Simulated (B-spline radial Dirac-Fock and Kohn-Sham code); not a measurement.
**Widths and yields of inner-shell holes in Pa²⁺**

System: protactinium as Pa²⁺, configuration [Rn] 5f2 6d1, inside a Watson sphere of charge -2 and radius 1.8 Å (a model of the Madelung potential; inside it an electron's potential energy is raised by 16.0 eV).

Method: a relativistic independent-particle model: LDA orbitals of the hole state, radiative multipoles to third order, Auger rates from the Coulomb interaction with a continuum orbital, Dirac-Fock energies. Computed with a radial atomic solver.

Partial widths are in eV. Coster-Kronig decay leaves a hole in the same principal shell; its rates are the weakest part of the model, often 1.5 to 2.5 times too large and more for N holes. Holes without an open Auger channel, or with an unreliable SCF state, are not listed.

```tsv
hole	radiative	Auger	Coster-Kronig	total	fluorescence yield	lifetime (fs)
K (1s)	86.9	2.02	0	89.0	0.977	0.00740
L1 (2s)	2.32	2.23	11.7	16.2	0.143	0.0405
L2 (2p1/2)	4.01	3.10	1.14	8.25	0.486	0.0798
L3 (2p3/2)	3.40	4.53	0	7.93	0.429	0.0830
M1 (3s)	0.108	1.60	17.9	19.6	0.00550	0.0336
M2 (3p1/2)	0.118	1.71	12.8	14.7	0.00803	0.0449
M3 (3p3/2)	0.131	2.36	8.12	10.6	0.0123	0.0620
M4 (3d3/2)	0.167	3.22	0.248	3.63	0.0458	0.181
M5 (3d5/2)	0.154	3.44	0	3.59	0.0430	0.183
N1 (4s)	0.00601	0.409	13.9	14.3	0.000421	0.0461
N2 (4p1/2)	0.00761	0.444	12.9	13.3	0.000571	0.0494
N3 (4p3/2)	0.00537	0.500	9.03	9.53	0.000564	0.0690
N4 (4d3/2)	0.00378	0.612	5.49	6.11	0.000619	0.108
N5 (4d5/2)	0.00294	0.700	5.93	6.63	0.000443	0.0993
N6 (4f5/2)	0.000107	0.195	0	0.195	0.000547	3.37
N7 (4f7/2)	9.72e-05	0.220	0	0.220	0.000442	3.00
```
